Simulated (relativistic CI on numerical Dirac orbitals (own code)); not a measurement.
# Slater and spin-orbit integrals, Sg57+

Calculated at this level of theory: Dirac-Coulomb-Breit CI, KLI orbitals optimised for each configuration, model QED, unscaled Slater integrals (own radial code, finite nucleus).

Slater integrals F^k, G^k are unscaled and averaged over j, outside the closed core [Ar] 3d10; ζ comes from projecting the Hamiltonian with its Breit term on Σ l·s of the shell.

- 4s2 4p6 4d10 4f3: F^2(4f,4f) = 440830, F^4(4f,4f) = 289840, F^6(4f,4f) = 212800, ζ(4f) = 76524 cm⁻¹; <r>(4f) = 0.2427, <r^2>(4f) = 0.06667 (bohr units).
- 4s2 4p6 4d9 4f4: ζ(4d) = 350330, F^2(4f,4f) = 440260, F^4(4f,4f) = 289440, F^6(4f,4f) = 212500, F^2(4d,4f) = 381290, F^4(4d,4f) = 246940, G^1(4d,4f) = 374230, G^3(4d,4f) = 262760, G^5(4d,4f) = 194490, ζ(4f) = 76091 cm⁻¹; <r>(4d) = 0.2638, <r^2>(4d) = 0.07977, <r>(4f) = 0.243, <r^2>(4f) = 0.06682 (bohr units).
- 4s2 4p5 4d10 4f4: ζ(4p) = 3.2518e+06, F^2(4f,4f) = 440260, F^4(4f,4f) = 289440, F^6(4f,4f) = 212500, F^2(4p,4f) = 389830, G^2(4p,4f) = 302700, G^4(4p,4f) = 223580, ζ(4f) = 75909 cm⁻¹; <r>(4p) = 0.2592, <r^2>(4p) = 0.07665, <r>(4f) = 0.243, <r^2>(4f) = 0.06682 (bohr units).

Averages of the first 10 configurations, taken without configuration mixing, which lowers the lowest level and can move excited configurations by several eV; other configurations of the list can lie among them:

```
        Configuration  Parity  States  Average energy above the lowest level (eV)
     4s2 4p6 4d10 4f3     odd     364                                        68.1
      4s2 4p6 4d9 4f4    even   10010                                       515.7
     4s2 4p5 4d10 4f4     odd    6006                                      1118.0
  4s2 4p6 4d10 4f2 5s    even     182                                       703.5
  4s2 4p6 4d10 4f2 5p     odd     546                                       969.4
  4s2 4p6 4d10 4f 5s2     odd      14                                      1358.1
      4s 4p6 4d10 4f4    even    2002                                      1741.3
   4s2 4p6 4d9 4f3 5s     odd    7280                                      1146.1
4s2 4p6 4d10 4f 5s 5p    even     168                                      1619.3
  4s2 4p6 4d10 4f2 5d    even     910                                      1230.8
```

Time and hardware: the calculation behind this took 2.3 s of wall time on one thread (processor not recorded).
